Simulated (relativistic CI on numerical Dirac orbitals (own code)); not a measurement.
# Lv87+: q coefficients and field-shift factors

Computed by Dirac-Coulomb-Breit CI, separate exchange-only KLI orbitals for each configuration, derivatives by finite differences, unscaled Slater integrals, QED left out (own radial code, finite nucleus).

Configuration list (outside the closed core [Ar]): 3d10 4s, 3d10 4p, 3d10 4d, 3d10 4f, 3d10 5s, 3d10 5p, 3d9 4s2, 3d10 5d. Levels of other configurations are missing.

With x = (α/α₀)² − 1 an excitation energy changes as ω = ω₀ + qx; K = 2q/ω₀ is the relative enhancement. Terms are leading LS components, so labels can repeat. The field-shift factor is F = δν/δ⟨r²⟩ for the transition from the lowest level.

Lowest level 3d10 4s 2S_1/2.

```
          Level  ω₀ (cm⁻¹)    q (cm⁻¹)  F (GHz/fm²)
3d10 4p 2P°_1/2    1794885      -36490      -134000
3d10 4p 2P°_3/2   11586607   1.812e+07      -181000
 3d10 4d 2D_3/2   14036616    1.84e+07      -180000
 3d10 4d 2D_5/2   15721309   2.025e+07      -180000
3d10 4f 2F°_5/2   18158224   2.016e+07      -179000
3d10 4f 2F°_7/2   18704958   2.069e+07      -178000
 3d10 5s 2S_1/2   29495414    1.09e+07       -94800
3d10 5p 2P°_1/2   30371958   1.084e+07      -156000
 3d9 4s2 2D_5/2   33176048  -2.157e+07       188000
3d10 5p 2P°_3/2   35041311   1.928e+07      -179000
 3d10 5d 2D_3/2   36234249   1.941e+07      -179000
 3d10 5d 2D_5/2   37070461   2.033e+07      -178000
 3d9 4s2 2D_3/2   37661423  -1.689e+07       190000
```

At this charge energies of transitions that change n are usually good to better than 1 %, and those within a shell (Δn = 0) to a few per cent.

(1) Which transition from the lowest level has the largest |K|?

Results:

(1) 3d10 4p 2P°_3/2 at 11586607 cm⁻¹, K = 3.13.
